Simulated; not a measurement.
Reaction (redistribution): `[CH3][AlH][C]1(O)BC1` + `F[SiH3]` → `[CH3][AlH2]` + `OC1([SiH2]F)BC1`

Calculated with an electronic-structure code (gas phase, PBE0-D4/def2-TZVP geometries, no zero-point term in ΔE). CCSD(T)/CBS is the MP2 limit (def2-TZVPP, def2-QZVPP) plus CCSD(T) − MP2 in def2-TZVPP, frozen cores. This one scheme is used for every species. Functionals use def2-TZVPP. B3LYP here is the variant with VWN-RPA as its local correlation; programs differ in this. One conformer a species, not always the lowest.

```csv
level,ΔE (kcal/mol),difference from CCSD(T)/CBS
PBE-D4,3.5,1.7
r2SCAN-D4,2.9,1.1
PBE0-D4,2.1,0.3
B3LYP-D4,0.4,-1.4
ωB97X-V,0.0,-1.8
ωB97M-V,1.3,-0.5
B2PLYP,1.0,-0.8
PBE,3.4,1.6
r2SCAN,2.8,1.0
PBE0,2.0,0.2
B3LYP,0.4,-1.4
HF/def2-TZVPP,-4.8,-6.6
MP2/def2-TZVPP,2.3,0.5
SCS-MP2/def2-TZVPP,0.9,-0.9
CCSD/def2-TZVPP,0.3,-1.5
CCSD(T)/def2-TZVPP,1.8,0.0
HF/def2-QZVPP,-4.6,-6.4
MP2/def2-QZVPP,2.3,0.5
SCS-MP2/def2-QZVPP,0.9,-0.9
HF/CBS(def2),-4.6,-6.4
MP2/CBS(def2),2.3,0.5
CCSD/CBS(def2),0.3,-1.5
CCSD(T)/CBS,1.8,0
```

Largest T1 diagnostic among the species: 0.014.

From PBE to PBE0 (25 % exact exchange), in def2-TZVPP and without D4, ΔE moves by −1.4 kcal/mol. In def2-TZVPP, CCSD(T) changes the Hartree–Fock value by +6.5 kcal/mol (the triples alone add +1.5 kcal/mol) and MP2 changes it by +7.0 kcal/mol.

CCSD(T)/CBS has its own doubt, a few kJ/mol and more with outer-core shells, so smaller differences from it don't rank the levels.

Wall times of runs on species here (5 to 14 atoms): PBE0-D4/def2-TZVPP single point (4 runs), 0.55 to 4 s each on 2 to 4 threads; CCSD(T)/def2-QZVPP single point (2 runs), 13 s to 6.2 min each on 2 threads. They ran on Arm Neoverse V1 or Intel Xeon Platinum 8488C (where recorded). Some hosts were shared with other jobs. The program was a development build.
